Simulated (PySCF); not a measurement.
C₂H₄BF₂N, SMILES C=C(F)B(N)F. Atoms are numbered in the order given.

```xyz
10

C      1.7929    -0.4484     0.5847
C      0.7701     0.2429     0.0770
F      0.9914     1.4740    -0.4085
B     -0.7208    -0.2521    -0.0593
N     -1.2425    -1.2778     0.7274
F     -1.5018     0.3323    -0.9730
H      2.8025    -0.0307     0.6151
H      1.6379    -1.4597     0.9634
H     -0.7344    -1.7140     1.4829
H     -2.1887    -1.6145     0.6058
```
Charge 0, spin multiplicity 1.

Geometry: PBE0-D3(BJ)/def2-SVP. This is a generated structure with no PubChem entry under its InChIKey; it may be hypothetical. One conformer was computed; it need not be the lowest.

All values below come from B3LYP/def2-TZVP (PySCF).

ESP charges are fitted to the potential on shells at 1.4 to 2.0 van der Waals radii. Atomic charges (e):

| atom | meta-Löwdin | Mulliken | IAO | ESP fit | Löwdin |
|---|---|---|---|---|---|
| C1 | -0.28 | -0.27 | -0.34 | -0.58 | -0.17 |
| C2 | 0.19 | 0.17 | 0.16 | 0.20 | -0.25 |
| F3 | -0.27 | -0.20 | -0.27 | -0.19 | 0.20 |
| B4 | 0.40 | 0.31 | 0.50 | 0.60 | -0.81 |
| N5 | -0.47 | -0.45 | -0.59 | -1.04 | 0.07 |
| F6 | -0.31 | -0.26 | -0.34 | -0.28 | 0.32 |
| H7 | 0.13 | 0.13 | 0.16 | 0.24 | 0.13 |
| H8 | 0.13 | 0.11 | 0.15 | 0.20 | 0.13 |
| H9 | 0.25 | 0.23 | 0.28 | 0.40 | 0.19 |
| H10 | 0.25 | 0.24 | 0.28 | 0.44 | 0.19 |

Computed Mayer and Wiberg (Löwdin basis) orders of the bonds:
| bond | Mayer | Wiberg |
|---|---|---|
| C1–C2 | 1.78 | 2.05 |
| C2–F3 | 1.00 | 1.69 |
| C2–B4 | 1.03 | 1.09 |
| B4–N5 | 1.36 | 1.84 |
| B4–F6 | 1.16 | 2.02 |
| C1–H7 | 0.95 | 0.88 |
| C1–H8 | 0.96 | 0.87 |
| N5–H9 | 0.92 | 0.89 |
| N5–H10 | 0.91 | 0.89 |
